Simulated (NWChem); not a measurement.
|  | SMILES | formula | geometry optimised at |
|---|---|---|---|
| A | [NH2][La]([F])[F] | LaNH2F2 | PBE0/def2-SVP |
| B | C[O][CdH] | CH4CdO | PBE0/def2-SVP |
| C | COB(C)F | C2H6BFO | PBE-D3(BJ)/def2-SVP |
| D | [O+]#[C-]->[Ag][Cl] | CAgClO | PBE-D3(BJ)/def2-SVP |

### Question
Rank by vertical ionisation energy (ΔSCF), lowest first, as NWChem gives it at B3LYP/def2-SVP; def2 core potentials past Kr. Flexible species stand in one conformer each, which need not be the lowest.

### Answer
A (8.99 eV), B (9.34 eV), D (10.51 eV), C (11.17 eV)
